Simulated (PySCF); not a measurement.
How methods differ on the fine-structure interval of Fr⁵²⁺

Fr⁵²⁺ [Ar] 3d10 4s2 4p5 [4p1/2^2 4p3/2^3, M_J = 3/2] → Fr⁵²⁺ [Ar] 3d10 4s2 4p5 [4p1/2^1 4p3/2^4, M_J = 1/2], as a difference of total energies. Computed with PySCF 2.14 in an even-tempered Gaussian basis (16 s from 8 bohr⁻², ratio 2.8; 14 p from 10 bohr⁻², ratio 2.8; 8 d from 18 bohr⁻², ratio 2.8; 4 f from 47 bohr⁻², ratio 3), with the two-component X2C-1e Hamiltonian. Correlated levels: [Ne] frozen; the 78 highest virtual spinors dropped. "Screened" scales the spin-orbit matrix elements by Boettger's factors to mimic the two-electron term; Breit and QED terms are absent.

```
                    method  fine-structure interval (cm⁻¹)
 GHF (screened spin-orbit)                         1815800
GMP2 (screened spin-orbit)                         1814600
     GHF (bare spin-orbit)                         1866000
```
